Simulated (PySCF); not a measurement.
Gas-phase reaction: Ga(CH₃)₃ + C₃H₄ (cyclic) → GaH(CH₃)₂ + C₄H₆ (cyclic)

Computed with PySCF and rigid-rotor harmonic-oscillator thermochemistry at 1 bar. † marks an energy on the PBE0/def2-TZVP geometry and frequencies; other levels use their own. MP2 and CCSD(T) freeze the core. All species are closed-shell singlets. Ga: all electrons, no relativistic terms. GaH(CH₃)₂: computed as isolated molecules; such fragments, hydroxides, amides, oligomers or adducts are transient or little studied in the gas. MP2 isn't extrapolated to the basis-set limit. CCSD(T) isn't extrapolated to the basis-set limit.

ωB97X-V/def2-TZVP† gives ΔH°(298 K) = -72 kJ.

### Question
What do CCSD(T)/def2-SVP†, PBE/def2-SVP, MP2/def2-TZVPP† give?

### Answer
CCSD(T)/def2-SVP†: -77 kJ; PBE/def2-SVP: -77 kJ; MP2/def2-TZVPP†: -63 kJ. For scale, ΔH°(298 K) is -72 kJ at this level, -70 kJ at ωB97M-V/def2-TZVP†, and runs from -88 to -50 kJ over the 18 levels computed.
